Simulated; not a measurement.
Gas-phase reaction R1 → P1, each structure at its B3LYP-D3(BJ)/def2-TZVP stationary point, reached from a drawn start; harmonic modes at that level show minima.
P1, FGeH7OSi (SMILES F[SiH3].[OH][GeH3]) (charge 0, multiplicity 1):
```xyz
11

Si    -1.558     0.850     1.169
F     -0.766     1.956     0.295
H     -2.869     1.450     1.500
H     -1.752    -0.357     0.345
H     -0.796     0.570     2.397
O      1.261    -0.033     0.228
Ge     1.319    -1.110    -1.209
H      1.157     0.896    -0.008
H      1.392    -2.520    -0.612
H      0.044    -0.918    -2.052
H      2.567    -0.784    -2.051
```
R1, FGeH7OSi (SMILES O[SiH3].[F][GeH3]) (charge 0, multiplicity 1):
| atom | x (Å) | y (Å) | z (Å) |
|---|---|---|---|
| F | -0.2859 | -0.7990 | -1.7244 |
| Ge | -1.8895 | -0.2049 | -1.2515 |
| H | -2.8687 | -1.0741 | -2.0485 |
| H | -1.9159 | 1.2693 | -1.6607 |
| H | -1.9745 | -0.4274 | 0.2602 |
| Si | 1.6043 | 0.1872 | 1.4472 |
| O | 1.1803 | 0.8132 | -0.0160 |
| H | 2.8255 | -0.6521 | 1.3644 |
| H | 0.5162 | -0.6488 | 2.0185 |
| H | 1.8532 | 1.3399 | 2.3373 |
| H | 0.9551 | 0.1967 | -0.7264 |

P less R. No zero-point or thermal terms; no spin–orbit coupling. One arrangement of each flexible species, with no search for the lowest. No counterpoise correction.

Correlated levels freeze the cores. In cc and def2 sets filled d and f shells under p-block atoms count as core.

The values were computed with Gaussian orbitals. No computed number here is a measurement.

Total energies in hartree:

```tsv
structure	PBE/def2-TZVPPD	PBE0/def2-TZVPPD	CCSD(T)/def2-TZVPPD
P1	-2545.263157	-2545.353033	-2543.676688
R1	-2545.263983	-2545.353519	-2543.676722
```

Task: Work out the reaction energy at each level in kcal/mol (1 hartree = 627.50947 kcal/mol), and say how far PBE/def2-TZVPPD lies from CCSD(T)/def2-TZVPPD.

Result: 
- PBE/def2-TZVPPD: (-2545.263157) − (-2545.263983) = 0.000826 hartree = 0.52 kcal/mol
- PBE0/def2-TZVPPD: (-2545.353033) − (-2545.353519) = 0.000486 hartree = 0.30 kcal/mol
- CCSD(T)/def2-TZVPPD: (-2543.676688) − (-2543.676722) = 0.000034 hartree = 0.02 kcal/mol
PBE/def2-TZVPPD less CCSD(T)/def2-TZVPPD: 0.50 kcal/mol. CCSD(T)/def2-TZVPPD is the level counted from, the highest shown, and no exact or measured value.
